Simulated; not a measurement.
The numbers below are computed, except where a source is named.
Task: Orbital eigenvalues (eV) of the americium ion Am+, [Rn] 5f7 7s1, of relativity; Dirac values are averaged over j with weights 2j + 1. Spin-unpolarised spherical Kohn-Sham, BLYP, point nucleus unless stated (finite: rms radius 5.9048 fm), a radial shooting solver on a logarithmic mesh with Libxc functionals. A level marked "c x" has the speed of light scaled by that factor and shares open shells by 2j + 1; other Dirac levels either fill j = l - 1/2 first or share by 2j + 1.

| shell | non-rel. |
|---|---|
| 3d | -3942.6 |
| 4s | -1224.6 |
| 4p | -1089.3 |
| 4d | -836.37 |
| 4f | -484.71 |
| 5s | -268.62 |
| 5p | -215.17 |
| 5d | -121.26 |
| 6s | -41.215 |
| 6p | -26.788 |
| 5f | -14.669 |
| 7s | -7.6104 |

Give the values at the level "Dirac, 2j+1 shares, finite nucleus".

Result: 
shell  Dirac, 2j+1 shares, finite nucleus  change of magnitude (%)
3d                                -3915.7                    -0.68
4s                                -1569.9                   +28.19
4p                                -1217.3                   +11.75
4d                                -826.08                    -1.23
4f                                -444.44                    -8.31
5s                                -356.80                   +32.83
5p                                -244.24                   +13.51
5d                                -116.67                    -3.78
6s                                -56.577                   +37.27
6p                                -30.052                   +12.19
5f                                -8.5139                   -41.96
7s                                -9.0766                   +19.27

Timing: of two timed runs behind this, the shorter needed 0.13 s of wall time and the longer 0.21 s, on one thread (processor not recorded).
